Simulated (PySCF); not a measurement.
## [Ti(CN)6]3-: polar angle and twist scan

[Ti(CN)6]3- holds Ti(III), d1, at total charge -3. The structure is a model geometry with rigid ligands and bond lengths from ionic radii, not a minimum; coordination octahedral, point group Oh, metal–donor distances 2.07 Å.

The d shell alone is too small an active space for [Ti(CN)6]3- (an active orbital has only 0.69 squared overlap with the free ion's shell): its levels, fitted parameters, g values and moments show what this model gives and aren't sound predictions.

```
13

Ti    0.000    0.000    0.000
C     1.464   -0.845    1.195
N     2.287   -1.321    1.868
C     0.000    1.690    1.195
N     0.000    2.641    1.868
C    -1.464   -0.845    1.195
N    -2.287   -1.321    1.868
C     1.464    0.845   -1.195
N     2.287    1.321   -1.868
C    -1.464    0.845   -1.195
N    -2.287    1.321   -1.868
C     0.000   -1.690   -1.195
N     0.000   -2.641   -1.868
```

Method (PySCF 2.14, density fitting): CASSCF(1,5) with orbitals averaged over all microstates of the shell, strongly contracted NEVPT2 on the averaged canonical orbitals; basis x2c-TZVPall on the metal, x2c-SVPall elsewhere; spin-free X2C; IEF-PCM water; spin-orbit coupling by state interaction with the mean-field operator over all roots.

The two triangles of donors are moved: first the angle of each bond to the threefold axis z, then the twist between the triangles (60° antiprism, 0° prism).

```json
{"polar angle and twist": "54.7°, 60.0°", "group": "Oh", "ground": "2T2g", "next state (NEVPT2) / cm⁻¹": "2Eg 35329", "orbital energies above the lowest (NEVPT2 fit) / cm⁻¹": "0 0 0 35329 35329", "μeff(300 K) / μB": "1.96"}
{"polar angle and twist": "54.7°, 45.0°", "group": "D3", "ground": "2A1", "next state (NEVPT2) / cm⁻¹": "2E 473", "orbital energies above the lowest (NEVPT2 fit) / cm⁻¹": "0 473 474 34765 34765", "μeff(300 K) / μB": "1.89"}
{"polar angle and twist": "52.0°, 30.0°", "group": "D3", "ground": "?", "next state (NEVPT2) / cm⁻¹": "?", "orbital energies above the lowest (NEVPT2 fit) / cm⁻¹": "?", "μeff(300 K) / μB": "?"}
{"polar angle and twist": "50.0°, 15.0°", "group": "D3", "ground": "2A1", "next state (NEVPT2) / cm⁻¹": "2E 3386", "orbital energies above the lowest (NEVPT2 fit) / cm⁻¹": "0 3386 3387 32196 32197", "μeff(300 K) / μB": "1.74"}
{"polar angle and twist": "49.1°, 0.0°", "group": "D3h", "ground": "2A1'", "next state (NEVPT2) / cm⁻¹": "2E' 4026", "orbital energies above the lowest (NEVPT2 fit) / cm⁻¹": "0 4026 4026 31696 31697", "μeff(300 K) / μB": "1.74"}
```

**Question.** Fill in the row at 52.0°, 30.0°.

**Answer.** ground: 2A1; next state (NEVPT2) / cm⁻¹: 2E 1895; orbital energies above the lowest (NEVPT2 fit) / cm⁻¹: 0 1893 1896 33490 33492; μeff(300 K) / μB: 1.76.

At 54.7°, 60.0° the ground state is orbitally degenerate, so the regular structure would distort there (Jahn–Teller).

NEVPT2 lifts 2Eg from 30961 to 35329 cm⁻¹; on the d shell alone such lifts tend to overshoot. NEVPT2 on the d shell alone tends to put d–d bands too high for such charged or covalently bound ions.

Time and hardware: 5 timed runs behind this (inputs of 13 atoms) needed 41 to 45 s of wall time each (median 43 s), on one thread of Arm Neoverse N1. The hosts were shared, so the times are rough.
